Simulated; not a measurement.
`C[SiH2][SiH](C)F` → `C[SiH](F)[SiH3]` + `[CH2]` (triplet) at 600 K and 1 bar (formal loss of a carbene).

Program: an electronic-structure code. Geometries: PBE0-D4/def2-TZVP. ΔE: electronic, gas phase. CBS: MP2 limit from def2 TZ/QZ plus the TZ coupled-cluster correction, frozen cores. This one scheme is used for every species. Triplets are unrestricted, without spin–orbit coupling. Each species was taken in one conformer, which may not be the lowest.

```csv
species,CCSD(T)/CBS energy (Eh),H − E (kJ/mol),S (J/(mol·K))
`C[SiH2][SiH](C)F`,-759.55623,348.1,509.7
`C[SiH](F)[SiH3]`,-720.28056,256.9,448.0
`[CH2]` (triplet),-39.09499,66.5,220.8
```

H − E and S are ideal-gas, rigid-rotor, harmonic terms from PBE0-D4/def2-TZVP, for one conformer and one mirror image of each species, with the whole ground term of open shells counted as degenerate. 1 Eh = 2625.50 kJ/mol, R = 8.31446 J/(mol·K).

**Question.** By hand: ΔE, ΔH, ΔS and ΔG.

**Answer.** ΔE = (-720.28056) + (-39.09499) − (-759.55623) = 0.18068 Eh = 474.4 kJ/mol. Δ(H − E) = 256.9 + 66.5 − 348.1 = -24.7, so ΔH = 449.7 kJ/mol. ΔS = 448.0 + 220.8 − 509.7 = 159.1 J/(mol·K). ΔG = 449.7 − 600 × (159.1)/1000 = 354.2 kJ/mol.

**Question.** By hand: the equilibrium constant, and the temperature at which ΔG would vanish if ΔH and ΔS stayed fixed.

**Answer.** log₁₀ K = −ΔG/(RT ln 10) = -30.8. ΔG = 0 at ΔH/ΔS = 2827 K, far beyond where these terms or the molecules hold.

The number of gas molecules changes by +1, which sets the sign of ΔS. A doubt of 5 kJ/mol in ΔE shifts log₁₀ K by 0.4 here. Other conformers and mirror images would add mixing entropy, several J/(mol·K) or more a flexible species. Modes under 60 cm⁻¹, often nearly free rotors, make the harmonic entropy too high. A triplet takes part, so the spin changes. These are equilibria of isolated gas molecules and say nothing of rates. Largest T1 diagnostic: 0.012 (customary marks: 0.02 for closed shells, 0.045 for open ones).

Wall times of runs on species here (3 to 14 atoms): PBE0-D4/def2-TZVP relaxation (3 runs), 2.4 to 16 s each; PBE0-D4/def2-TZVP vibrational analysis (3 runs), 1.9 s to 1.8 min each. They ran on 2 to 4 threads of various AMD EPYC and Intel Xeon processors. The hosts were shared, and the program was a development build.
